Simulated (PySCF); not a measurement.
What settings do to a single point of [Lu(Cp)2]+

The sound run of [Lu(Cp)2]+ (singlet in the valence; each metal's 4f electrons, 14 of them, lie in its core potential, out of spins and levels) uses PySCF 2.14.0, RKS r2SCAN, Lu lcecp-1-SVP with ECP60, C def2-SVP, H def2-SVP; non-relativistic Hamiltonian with scalar-relativistic core potentials where named; density fitting; no spin-orbit coupling, grid (50, 194), threshold 1e-8 Eh and 55 cycles, at the relaxed geometry:

```xyz
21

Lu   -0.5430    0.2862    0.0001
C     0.1641    1.1260    2.2957
C    -0.9597    0.2783    2.5143
C    -0.5811   -1.0498    2.1610
C     0.7711   -1.0210    1.7204
C     1.2319    0.3253    1.8005
H     0.2134    2.1961    2.5151
H    -1.9189    0.5807    2.9422
H    -1.2041   -1.9430    2.2574
H     1.3656   -1.8847    1.4159
H     2.2426    0.6713    1.5728
C     0.1019   -1.2606   -1.8969
C    -0.9761   -0.4713   -2.3921
C    -0.5309    0.8784   -2.4777
C     0.8251    0.9220   -2.0394
C     1.2163   -0.3993   -1.6854
H     0.0951   -2.3444   -1.7578
H    -1.9559   -0.8450   -2.7018
H    -1.1068    1.7208   -2.8698
H     1.4690    1.8050   -2.0276
H     2.2081   -0.7054   -1.3469
```

There Lu1 has a Mulliken charge of 0.92 e and the dipole about the centre of mass is 2.12 D. Each run below changes one thing and starts from free metal ions and neutral atoms unless it says otherwise; with 55 cycles, smearing, a level shift and second-order steps follow where DIIS fails, and their cycles count. Energy shifts count from the sound run. On f atoms grids over 110 angular points are at least (60, 302).

| change | outcome | cycles | energy shift (eV) | largest force component (eV/Å) | charge on Lu1 (e) | dipole about the centre of mass (D) |
| --- | --- | --- | --- | --- | --- | --- |
| threshold 1e-06 | converged | 8 | 0.0000 | 0.01 | 0.92 | 2.12 |

**Question.** One further run converged with energy shift (eV) -0.14, largest force component (eV/Å) 0.07, charge on Lu1 (e) 0.92, dipole about the centre of mass (D) 2.13. Which change was it?
A. grid (30, 86)
B. start from the bare core Hamiltonian, limit 82 cycles
C. charge changed by +1, spin kept, limit 61 cycles

**Answer.** A.

**Question.** And the other changes listed?

**Answer.** 
| change | outcome | cycles | energy shift (eV) | largest force component (eV/Å) | charge on Lu1 (e) | dipole about the centre of mass (D) |
| --- | --- | --- | --- | --- | --- | --- |
| charge changed by +1, spin kept, limit 61 cycles | refused | – | – | – | – | – |
| start from the bare core Hamiltonian, limit 82 cycles | converged | 19 | 0.0000 | 0.01 | 0.92 | 2.12 |

Forces carry noise of the integration grid, about 0.01 to 0.03 eV/Å.

No frequency check is given that shows the relaxed geometry to be a minimum. An lcecp potential fixes the number of 4f electrons, so in runs with it no electron can move into or out of that shell.

Time and hardware: 5 of the runs behind this (PySCF; inputs of 21 atoms) took 16 s to 7.1 min of wall time each (median 42 s), on 4 threads of Arm Neoverse V1. The hosts were shared with other jobs, which can slow a run.
